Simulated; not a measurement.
Task: These are the eigenvalues of the occupied orbitals of an atom or ion with whole-number occupations (eV). Calculated with a radial shooting solver on a logarithmic mesh with Libxc functionals: scalar-relativistic Kohn-Sham, r2SCAN, spin-polarised, spherical densities, finite nucleus; meta-GGA in the generalised Kohn-Sham scheme; Fermi nuclear charge, rms radius of each element as measured or else 0.836 A^(1/3) + 0.57 fm.

orbital  eigenvalue
1s up     -107366.9
1s down   -107360.3
2s up     -22278.45
2s down   -22276.90
2p up     -19267.58
2p down   -19263.54
3s up     -7718.880
3s down   -7715.418
3p up     -6861.324
3p down   -6856.902
3d up     -6094.388
3d down   -6089.708
4s up     -3741.278
4s down   -3714.296
4p up     -3418.388

Which element is it, and in what charge state? The configuration may be excited. Open shells, if any, are filled with parallel spins first.

Result: Z = 88, radium, charge +55: Ra55+ in [Ar] 3d10 4s2 4p3. The list shows which subshells hold electrons but not how many an open one holds; the 1s level, -3945.7 hartree, gives Z - s = 88.8 by -(Z - s)^2/2, which with screening and relativity narrows Z to a few neighbours, and the depths of the outer levels then fix element, charge and occupations together.

Cost: the calculation behind this took 0.17 s (wall time) on one thread (processor not recorded).
